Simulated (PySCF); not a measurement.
Cost against size for one kind of job: GIAO PBE0/pcSseg-1 NMR shielding, non-relativistic, gas phase (PySCF); work: shieldings, ring-centre shieldings, charges and field gradients. Hardware: one thread, Arm Neoverse V1, shared host. Other jobs ran on the host; a repeat could differ by tens of per cent or more.

```
                species (SMILES)  atoms  electrons  basis functions  SCF cycles  wall time
           C1=C[O][AlH2-][O+]=C1     11         52              134          13          ?
                  ClC[C@H]1CCOC1     16         64              171          14          ?
     CN[C@@]1(C)[C@@H]2C[C@@H]21     18         54              174          12       22 s
                      CCCCC1=NC1     18         54              174          14       30 s
[F][Ge@]1([GeH3])[O][CH2][GeH2]1     13        126              209          13          ?
                 CSc1cpc(C=O)cp1     16         96              221          17       52 s
 [BH3-][P@+]1(C)C=C[C@H](OC)C=C1     24         84              247          14       58 s
       C=CC[C](=C)[GeH2][CH]1CC1     23         94              247          12       67 s
```

Question: Estimate the withheld figures.

Answer: `C1=C[O][AlH2-][O+]=C1`: 13 s; `ClC[C@H]1CCOC1`: 27 s; `[F][Ge@]1([GeH3])[O][CH2][GeH2]1`: 45 s.

Question: With all rows, how does the wall time grow with the number of basis functions N?

Answer: A straight line through log(time) against log(N) has slope 2.6 between N = 134 and 247, and the rows scatter about it by a factor of about 1.1 (standard error of the fit). This is a fit to these rows, whose iteration counts differ, not the method's formal scaling.

Question: Which species took longest, and how many times the shortest run?

Answer: `C=CC[C](=C)[GeH2][CH]1CC1`, at 67 s: about 5.2 times the shortest (13 s).
